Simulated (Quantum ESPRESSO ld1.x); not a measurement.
Problem. The mean radii <r> (bohr) of the occupied orbitals of an atom or ion are listed with their occupations. Method: Dirac Kohn-Sham, LDA (Slater exchange, VWN5 correlation), spin-unpolarised, spherical densities, point nucleus; computed with ld1.x of Quantum ESPRESSO 7.5.

orbital  occ.      <r>
1s1/2       2  0.01529
2s1/2       2  0.06359
2p1/2       2  0.05197
2p3/2       4  0.06127
3s1/2       2   0.1654
3p1/2       2   0.1560
3p3/2       4   0.1729
3d3/2       4   0.1498
3d5/2       6   0.1549
4s1/2       2   0.3632
4p1/2       2   0.3633
4p3/2       4   0.3985
4d3/2       4   0.4001
4d5/2       6   0.4111
4f5/2       6   0.4145
4f7/2       8   0.4204
5s1/2       2   0.7864
5p1/2       2   0.8301
5p3/2       4   0.9132
5d3/2       4    1.066
5d5/2       6    1.096

Name the element and its charge. Open shells, if any, fill j = l - 1/2 first.

Solution. Z = 85, astatine, charge +7: At7+ in [Xe] 4f14 5d10. The 1s radius gives Z: for a bare nucleus <r> = (2 gamma + 1)/(2Z) with gamma = sqrt(1 - (Z/c)^2), 0.01511 bohr for Z = 85, and screening makes it slightly larger (0.01529 here). The occupations add up to 78, and the charge is Z minus that.

Timing: the calculation behind this took 1.5 s on one thread (processor not recorded).
